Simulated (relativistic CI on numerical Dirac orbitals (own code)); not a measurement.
At62+: q coefficients and field-shift factors

Calculated at this level of theory: Dirac-Coulomb-Breit CI, KLI orbitals optimised for each configuration, derivatives by finite differences, unscaled Slater integrals, QED left out (own radial code, finite nucleus).

Configurations in the expansion (outside the closed core [Ne]): 3s²3p⁶3d⁵, 3s²3p⁵3d⁶, 3s²3p⁴3d⁷, 3s3p⁶3d⁶, 3p⁶3d⁷, 3s3p⁵3d⁷, 3s²3p⁶3d⁴4s, 3s²3p⁶3d³4s². Levels of other configurations are missing.

With x = (α/α₀)² − 1 an excitation energy changes as ω = ω₀ + qx; K = 2q/ω₀ is the relative enhancement. Terms are leading LS components, so labels can repeat. The field-shift factor is F = δν/δ⟨r²⟩ for the transition from the lowest level.

Lowest level 3s²3p⁶3d⁵ ²D5/2.

| Level | ω₀ (cm⁻¹) | q (cm⁻¹) | K | F (GHz/fm²) |
| --- | --- | --- | --- | --- |
| 3s²3p⁶3d⁵ ⁶S5/2 | 982845 | 1.137e+06 | 2.31 | 52.2 |
| 3s²3p⁶3d⁵ ⁴G7/2 | 1091035 | 1.119e+06 | 2.05 | 52.3 |
| 3s²3p⁶3d⁵ ²H11/2 | 1099492 | 1.098e+06 | 2 | 53.2 |
| 3s²3p⁶3d⁵ ⁴D3/2 | 1112865 | 1.135e+06 | 2.04 | 51.9 |
| 3s²3p⁶3d⁵ ²G9/2 | 1160695 | 1.118e+06 | 1.93 | 53.3 |
| 3s²3p⁶3d⁵ ²D5/2 | 1201669 | 1.132e+06 | 1.88 | 53.2 |
| 3s²3p⁶3d⁵ ²F7/2 | 1242869 | 1.126e+06 | 1.81 | 52.7 |
| 3s²3p⁶3d⁵ ²S1/2 | 1250435 | 1.165e+06 | 1.86 | 53.3 |
| 3s²3p⁶3d⁵ ²D3/2 | 1427145 | 1.173e+06 | 1.64 | 56.9 |
| 3s²3p⁶3d⁵ ⁶S5/2 | 2060574 | 2.261e+06 | 2.19 | 103 |
| 3s²3p⁶3d⁵ ⁴G11/2 | 2148497 | 2.236e+06 | 2.08 | 105 |
| 3s²3p⁶3d⁵ ⁴D7/2 | 2149296 | 2.258e+06 | 2.1 | 104 |
| 3s²3p⁶3d⁵ ⁴G9/2 | 2169235 | 2.244e+06 | 2.07 | 104 |
| 3s²3p⁶3d⁵ ²I13/2 | 2194176 | 2.218e+06 | 2.02 | 106 |
| 3s²3p⁶3d⁵ ⁴D1/2 | 2226563 | 2.277e+06 | 2.04 | 104 |
| 3s²3p⁶3d⁵ ⁴P3/2 | 2233573 | 2.273e+06 | 2.03 | 105 |
| 3s²3p⁶3d⁵ ²F5/2 | 2243319 | 2.259e+06 | 2.01 | 104 |
| 3s²3p⁶3d⁵ ²H9/2 | 2291389 | 2.252e+06 | 1.97 | 106 |
| 3s²3p⁶3d⁵ ²G7/2 | 2316852 | 2.247e+06 | 1.94 | 104 |
| 3s²3p⁶3d⁵ ²D3/2 | 2339637 | 2.25e+06 | 1.92 | 102 |
| 3s²3p⁶3d⁵ ⁴F5/2 | 2341614 | 2.27e+06 | 1.94 | 106 |
| 3s²3p⁶3d⁵ ²G7/2 | 2403249 | 2.258e+06 | 1.88 | 106 |
| 3s²3p⁶3d⁵ ⁴P1/2 | 2405450 | 2.27e+06 | 1.89 | 105 |

At this charge energies of transitions that change n are usually good to better than 1 %, and those within a shell (Δn = 0) to a few per cent.
